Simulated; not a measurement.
Reactions of CH4ClFSSi (`C[Si](F)(S)Cl`).

Calculated with an electronic-structure code (gas phase, PBE0-D4/def2-TZVP geometries, no zero-point term in ΔE). CCSD(T)/CBS adds triple-zeta CCSD(T) − MP2 to the extrapolated MP2 energy (def2 sets, frozen cores). This one scheme is used for every species. Each species was taken in one conformer, which may not be the lowest.

Q: Order these by ΔE at CCSD(T)/CBS, lowest first. (Estimate.)
A. `C[Si](F)(S)Cl` + H₂S → `C[Si](F)(S)S` + HCl
B. `C[Si](F)(S)Cl` + `O[SiH](F)[SiH](Cl)Cl` → `C[Si](O)(S)Cl` + `F[SiH](F)[SiH](Cl)Cl`
C. `C[Si](F)(S)Cl` + `O=CO` → `C[Si](S)(Cl)C=O` + `OF`
D. `C[Si](F)(S)Cl` → `F[Si]Cl` + CH₃SH
E. `C[Si](F)(S)Cl` + SiH₄ → `C[Si](F)([SiH3])S` + HCl
F. `C[Si](F)(S)Cl` → `CS[SiH](F)Cl`
G. `C[Si](F)(S)Cl` + `O[SiH2][SiH2]Cl` → `C[SiH](S)Cl` + `O[SiH2][SiH](F)Cl`
H. `C[Si](F)(S)Cl` → `CCl` + `F[Si]S`

A: B (+1.0 kJ/mol), G (+12.3 kJ/mol), A (+39.4 kJ/mol), F (+66.2 kJ/mol), E (+110.0 kJ/mol), D (+279.3 kJ/mol), H (+331.4 kJ/mol), C (+620.0 kJ/mol).

Largest T1 diagnostic: 0.016, for `O=CO`.

Wall-clock times of runs on species here: PBE0-D4/def2-TZVP relaxation (20 runs), 0.6 to 92 s each. They ran on 2 to 4 threads of various AMD EPYC, Arm Neoverse and Intel Xeon processors (where recorded). Some shared hosts; development build.
